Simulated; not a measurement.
Valence configurations of Pu II (all share [Rn]). All-electron calculation, Dirac Kohn-Sham, PBE, spin-unpolarised, spherical densities, finite nucleus; open shells fill j = l - 1/2 first; Fermi nuclear charge, rms radius 5.8948 fm. Program: a radial shooting solver on a logarithmic mesh with Libxc functionals. Energies are relative to 5f6 7s1; eigenvalues in eV.

valence,E (eV),e(5f5/2),e(6d3/2),e(7p1/2),e(7s1/2)
5f6 7s1,0.000,-8.212,-,-,-8.882
5f5 7s2,0.965,-12.915,-,-,-10.188
5f5.5 7s1 7p0.5,1.732,-10.962,-,-6.463,-9.828
5f4.5 6d1 7s1 7p0.5,5.385,-14.396,-9.558,-6.813,-10.409
5f4 6d2 7s1,6.641,-14.913,-9.213,-,-10.034
5f5 7s1 7p1,4.535,-13.891,-,-7.148,-10.748
5f5.5 6d0.5 7s1,0.820,-9.773,-7.612,-,-9.198
5f4 7s1 7p2,13.715,-20.119,-,-8.407,-12.488
5f6 7p1,3.166,-9.204,-,-6.299,-
5f4.5 6d1 7s0.5 7p1,7.191,-14.876,-9.925,-7.059,-10.686

NIST lists [Rn] 5f6 7s1 as the ground configuration; this level of theory agrees among the configurations tried. The energies are those of spherical spin-averaged densities, not of single terms.

Time and hardware: 10 timed runs behind this took 0.21 to 0.24 s of wall time each (median 0.23 s), on one thread (processor not recorded).
